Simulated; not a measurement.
The gradient vanishes at this geometry of SnH3F (point group C2v).

```xyz
5

Sn    -0.1370     0.0000     0.0000
F      1.8833     0.0000     0.0000
H      0.0956     1.7256     0.0000
H     -1.9375     0.0000     0.0000
H      0.0956    -1.7256     0.0000
```
Charge 0, spin multiplicity 1.

Task: Is this stationary point a minimum or a saddle point for PBE/def2-TZVP with def2 ECPs, restricted? Give the evidence from the Hessian.

Result: First-order saddle, 775i cm⁻¹. Harmonic wavenumbers (cm⁻¹): 775i, 476, 491, 578, 803, 878, 1603, 1745, 1804. The lowest imaginary mode moves mainly H4, H3, H5. Stepping along it and relaxing lowers the energy by 2.08 eV: the bonds are kept, in a shape that is tetrahedral (that point against this one: H–Sn 1.72 against 1.74/1.80 Å; F–Sn 1.95 against 2.02 Å; sorted bond angles differing by up to 75°), and the point group is then C3v (minimum).
